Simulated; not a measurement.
Results of a calculation; reference values are marked as such.
U71+, 21 electrons, occupied as [Ar] 3d3.

Code: a radial shooting solver on a logarithmic mesh with Libxc functionals. Model: scalar-relativistic Kohn-Sham, PBEsol, spin-polarised, spherical densities, finite nucleus; open shells are filled with parallel spins first (spin-orbit coupling, left out, can overturn this in heavy ions); Fermi nuclear charge, rms radius 5.8571 fm.

Energy parts (Ry):
part                        energy
total                  -44508.9111
kinetic                 53974.6293
electron-nucleus      -102775.7020
Hartree                  4799.0782
exchange-correlation     -506.9167

Orbitals (lengths in bohr, moments of r in powers of bohr; <r^-3> diverges for s and p1/2):
orbital  occ.  eigenvalue (Ry)      <r>  <r^-3>
1s up       1        -8935.981  0.01366       -
1s down     1        -8935.952  0.01366       -
2s up       1        -2001.973  0.05703       -
2s down     1        -2000.502  0.05700       -
2p up       3        -1734.760  0.05301   48060
2p down     3        -1733.497  0.05297   48140
3s up       1        -768.2701   0.1413       -
3s down     1        -766.4381   0.1414       -
3p up       3        -692.0070   0.1432   13210
3p down     3        -690.2207   0.1434   13150
3d up       3        -635.4906   0.1281    1504
3d down     0        -633.2234   0.1283    1500

The highest occupied level is 3d up at -8646.3 eV. For comparison, the ionisation energy in NIST's Atomic Spectra Database is 8830 eV (theoretical). In exact Kohn-Sham theory the highest level is minus the ionisation energy; the functional's error, spin-orbit coupling or QED terms that a run lacks, the filling of open shells and the uncertainty of a tabulated value can all part the two. Summed over all electrons, <r^2> = 0.2740 bohr^2, which gives a Langevin (diamagnetic) susceptibility term of -0.217 x 10^-6 cm^3/mol. The density falls to 0.001 e/bohr^3 at r = 0.48 bohr. The spin density at the nucleus is -218.9 e/bohr^3 (1s -37.7, 2s -594.4, 3s 413.2). The electron density at the nucleus is 6.719e+06 e/bohr^3 (large components only).

Timing: the run behind this took 0.13 s of wall time on one thread (processor not recorded).
